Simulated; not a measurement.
Consider the ligand exchange at a Ga–C bond: `F[CH2][GaH][SiH3]` + `[OH][AlH2]` → `[AlH2][O][GaH][SiH3]` + `CF`.

Calculated with an electronic-structure code (gas phase, PBE0-D4/def2-TZVP geometries, no zero-point term in ΔE). CCSD(T)/CBS adds triple-zeta CCSD(T) − MP2 to the extrapolated MP2 energy (def2 sets, frozen cores). This one scheme is used for every species. Functionals use def2-TZVPP. For Ga outer-core shells are correlated without core-valence functions, which leaves a few kJ/mol of doubt a bond. Scalar relativity is left out up to krypton. One conformer a species, not always the lowest.

```
          level  ΔE (kJ/mol)
      r2SCAN-D4       -112.4
         r2SCAN       -112.1
 MP2/def2-TZVPP       -120.2
CCSD/def2-TZVPP       -117.9
```

What does CCSD(T)/CBS give? (Best estimate.)

The calculation gave: -111.8 kJ/mol. The listed levels differ from it by -0.6, -0.3, -8.4, -6.1 kJ/mol.

Largest T1 diagnostic among the species: 0.015.

In def2-TZVPP, CCSD(T) changes the Hartree–Fock value by +15.6 kJ/mol (the triples alone add +0.7 kJ/mol) and MP2 changes it by +12.6 kJ/mol. From PBE to PBE0 (25 % exact exchange), in def2-TZVPP and without D4, ΔE moves by −4.6 kJ/mol. Leaving LDA and LC-ωPBE aside and taking each functional with its dispersion term where it has one, the values, not all of them listed here, spread over 21.6 kJ/mol, from BHLYP-D4 to revPBE-D4.

CCSD(T)/CBS has its own doubt, a few kJ/mol and more with outer-core shells, so smaller differences from it don't rank the levels.

Wall times of runs on species here (5 to 10 atoms): revPBE-D4/def2-TZVPP single point (4 runs), 0.5 to 1.9 s each; BHLYP-D4/def2-TZVPP single point (4 runs), 0.6 to 2.9 s each; r2SCAN-D4/def2-TZVPP single point (4 runs), 1.3 to 3.9 s each; PBE0-D4/def2-TZVP vibrational analysis (4 runs), 7.5 s to 2 min each. They ran on 2 to 4 threads of Arm Neoverse V1 or Intel Xeon Platinum 8488C (where recorded). Some hosts were shared, so the times are rough. The program was a development build.
